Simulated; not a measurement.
The numbers below are computed, except where a source is named.
Polarisability of the bohrium ion Bh2+, [Rn] 5f14 6d4 7s1, at imaginary frequency. Level of theory: scalar-relativistic Kohn-Sham, LDA (Slater exchange, VWN5 correlation), spin-unpolarised, spherical densities, finite nucleus; Fermi nuclear charge, rms radius 5.97 fm (estimated from 0.836 A^(1/3) + 0.57 fm) (a radial shooting solver on a logarithmic mesh with Libxc functionals). Response by self-consistent Sternheimer equations with the Hartree and adiabatic LDA kernel, the relativistic mass of each level held fixed and spin-orbit coupling left out.

w (hartree),alpha1(iw) (bohr^3)
0.00266,19.78
0.0143,19.76
0.0360,19.65
0.0697,19.31
0.118,18.50
0.186,16.98
0.280,14.68
0.413,11.86
0.605,8.969
0.892,6.371
1.35,4.221
2.12,2.547
3.59,1.334
6.94,0.5408
17.5,0.1254

Static values: alpha1 = 19.78 bohr^3 (2.932 angstrom^3; uncoupled 34.46). C6 = 170.9, triple-dipole C9 = 2264 atomic units. One-pole (London) frequency 4 C6 / (3 alpha1^2) = 0.582 hartree, against 0.806 for minus the highest occupied eigenvalue.

The run behind this took 1.3 s (wall time) on one thread (processor not recorded).
